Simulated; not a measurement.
Reactions of BF2GeH3 (`F[BH][GeH2][F]`).

Program: an electronic-structure code. Geometries: PBE0-D4/def2-TZVP. ΔE: electronic, gas phase. CBS: MP2 limit from def2 TZ/QZ plus the TZ coupled-cluster correction, frozen cores. This one scheme is used for every species. Functionals use def2-TZVPP. Elements past krypton have def2 core potentials. For Ge, I outer-core shells are correlated without core-valence functions, which leaves a few kJ/mol of doubt a bond. Scalar relativity is left out up to krypton. One conformer a species, not always the lowest.

| reaction | PBE0-D4 (eV) | HF/CBS(def2) (eV) |
| --- | --- | --- |
| `F[BH][GeH2][F]` + HI → `[F][GeH2][I]` + `BF` | -1.05 | -1.23 |
| `F[BH][GeH2][F]` + H–F → `FBF` + `[F][GeH3]` | -1.84 | -2.18 |
| `F[BH][GeH2][F]` + `OC(F)(F)F` → `[F][GeH2][O]C(F)(F)F` + `BF` | -0.51 | -0.83 |
| `F[BH][GeH2][F]` + fluoromethane → `FBCF` + `[F][GeH3]` | -0.19 | -0.27 |
| `F[BH][GeH2][F]` + `OCF` → `FBOCF` + `[F][GeH3]` | -1.60 | -1.85 |
| `F[BH][GeH2][F]` + ethanol → `CCOBF` + `[F][GeH3]` | -1.78 | -2.00 |
| `F[BH][GeH2][F]` + `N[SiH3]` → `FBN[SiH3]` + `[F][GeH3]` | -1.58 | -1.73 |
| `F[BH][GeH2][F]` + `[OH][GeH3]` → `[OH][GeH2][GeH2][F]` + `BF` | -0.43 | -0.43 |
| `F[BH][GeH2][F]` + `[OH][GeH3]` → `[F][GeH2][O][GeH3]` + `BF` | -0.66 | -1.01 |
| `F[BH][GeH2][F]` + `B[SiH2]O` → `B[SiH2]OBF` + `[F][GeH3]` | -1.76 | -2.04 |

Task: Give the CCSD(T)/CBS values in the same order. (An estimate is asked.)

Result: Computed: -1.08, -1.85, -0.64, -0.17, -1.65, -1.82, -1.60, -0.42, -0.80, -1.80 eV.

Largest T1 diagnostic: 0.013, for `BF`.

Wall-clock times of runs on species here (2 to 11 atoms): PBE0-D4/def2-TZVPP single point (22 runs), 0.15 to 9 s each; PBE0-D4/def2-TZVP vibrational analysis (19 runs), 1.2 s to 2.9 min each. They ran on 2 to 4 threads of various AMD EPYC, Arm Neoverse and Intel Xeon processors (where recorded). Some hosts were shared, and the program was a development build.
